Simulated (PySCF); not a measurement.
Molfile (atoms numbered from 1):
```
C4H7F5N2Si
     RDKit          3D

 19 18  0  0  0  0  0  0  0  0999 V2000
   -3.3695   -0.0703    0.6559 C   0  0  0  0  0  0  0  0  0  0  0  0
   -2.7709    0.2814   -0.6108 N   0  0  0  0  0  0  0  0  0  0  0  0
   -1.2503    1.0461   -0.8070 Si  0  0  0  0  0  4  0  0  0  0  0  0
    0.1165   -0.0573   -0.5400 N   0  0  0  0  0  0  0  0  0  0  0  0
    0.9852    0.1119    0.3503 C   0  0  0  0  0  0  0  0  0  0  0  0
    2.1016   -0.8998    0.5594 C   0  0  0  0  0  0  0  0  0  0  0  0
    1.8254   -2.0622   -0.0334 F   0  0  0  0  0  0  0  0  0  0  0  0
    2.2513   -1.1068    1.8865 F   0  0  0  0  0  0  0  0  0  0  0  0
    3.4593   -0.4058    0.0268 C   0  0  0  0  0  0  0  0  0  0  0  0
    3.7704    0.7523    0.6071 F   0  0  0  0  0  0  0  0  0  0  0  0
    3.3941   -0.2178   -1.2843 F   0  0  0  0  0  0  0  0  0  0  0  0
    4.4152   -1.2829    0.2888 F   0  0  0  0  0  0  0  0  0  0  0  0
   -3.1750   -1.1144    0.9638 H   0  0  0  0  0  0  0  0  0  0  0  0
   -4.4624    0.0785    0.6406 H   0  0  0  0  0  0  0  0  0  0  0  0
   -2.9715    0.5809    1.4502 H   0  0  0  0  0  0  0  0  0  0  0  0
   -3.1380   -0.2382   -1.4005 H   0  0  0  0  0  0  0  0  0  0  0  0
   -1.1240    1.4984   -2.2180 H   0  0  0  0  0  0  0  0  0  0  0  0
   -1.1433    2.1672    0.1830 H   0  0  0  0  0  0  0  0  0  0  0  0
    1.0366    0.9649    1.0621 H   0  0  0  0  0  0  0  0  0  0  0  0
  1  2  1  0
  2  3  1  0
  3  4  1  0
  4  5  2  0
  5  6  1  0
  6  7  1  0
  6  8  1  0
  6  9  1  0
  9 10  1  0
  9 11  1  0
  9 12  1  0
  1 13  1  0
  1 14  1  0
  1 15  1  0
  2 16  1  0
  3 17  1  0
  3 18  1  0
  5 19  1  0
M  END
```

Rapidly exchanging positions averaged, a single conformation, gas phase, no relativistic terms. Shieldings: GIAO KT3/pcSseg-2; PBE0-D3(BJ)/def2-SVP geometry; PySCF 2.14.

δ = σ(ref) − σ, references computed at the same level: 13C, 1H, 29Si against TMS; 15N vs NH3; 19F vs CFCl3.

```
      atoms  nucleus  count  δ (ppm)
        H19       1H      1     8.54
         C5      13C      1        ?
        H16       1H      1     1.19
         N4      15N      1    396.4
      F7/F8      19F      2   -155.2
    H17/H18       1H      2     4.93
         C9      13C      1    127.5
         C6      13C      1    113.9
        Si3     29Si      1        ?
F10/F11/F12      19F      3   -110.4
         N2      15N      1     36.2
         C1      13C      1        ?
H13/H14/H15       1H      3        ?
```

Fill in the missing shifts.

Answers


- C5: 159.9 ppm, C=N carbon
- C1: 34.0 ppm, methyl carbon bonded to N; pulled downfield by the heteroatom
- H13/H14/H15: 2.74 ppm, hydrogen on a methyl carbon bonded to N; its carbon carries N, hence the downfield position
- Si3: -25.9 ppm, silicon bonded to 2 N, 2 H

Exchangeable OH/NH protons stand at their gas-phase positions; hydrogen bonding in a real sample shifts them, mostly to higher δ. Shifts are as computed, not scaled to solution data. Of 1211 compounds with measured shifts, 218 miss one by over three times the rms of a fit or turn the order of signals round; such compounds aren't used in these exercises. Unscaled 19F shifts against computed CFCl3 carry errors that often reach 10 to 50 ppm. Experimental scales use liquid or dissolved standards, which lie at an offset from isolated NH3 (liquid NH3: subtract about 20 ppm). Unscaled 15N shifts of sp2 nitrogen come out 20 to 40 ppm too high even then.

Time and hardware: the KT3/pcSseg-2 NMR shielding run behind this (19 atoms in its input) needed 2.3 min of wall time on 2 threads of AMD EPYC 7B13, with a peak memory of 3 GiB. The host was shared with other jobs.
